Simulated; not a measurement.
Exchange energies: the exact (Fock) value of the Kohn-Sham orbitals and density-functional approximations, in hartree. Species: C4+ [He]; Pd [Kr] 4d10; Cd2+ [Kr] 4d10; He+ 1s1. Calculated with a radial shooting solver on a logarithmic mesh with Libxc functionals: non-relativistic Kohn-Sham, exchange-only B88, spin-polarised, spherical densities, point nucleus. Every spin shell is full or empty, so the densities are truly spherical. Functionals are evaluated on that one density, not self-consistently.

functional       C4+        Pd      Cd2+        He+
exact       -3.51710  -138.892  -148.446  -0.620064
LDA          -3.0216   -132.02   -141.10   -0.53243
PBEsol       -3.3027   -135.75   -145.02   -0.58179
revPBE       -3.5061   -138.61   -148.01   -0.61750
RPBE         -3.5142   -138.69   -148.10   -0.61890
PW91         -3.4652   -138.99   -148.42   -0.61027
G96          -3.5112   -139.46   -148.94   -0.61850
TPSS         -3.5223   -138.64   -148.04   -0.62072
revTPSS      -3.5216   -137.73   -147.09   -0.62062
r2SCAN       -3.5227   -138.84   -148.31   -0.62073
MS2          -3.5247   -138.20   -147.58   -0.62097
TASK         -3.5227   -135.74   -145.11   -0.62073
MVS          -3.5233   -139.05   -148.56   -0.62080

Timing: 4 timed runs behind this took 0.08 to 0.31 s of wall time each, on one thread (processor not recorded).
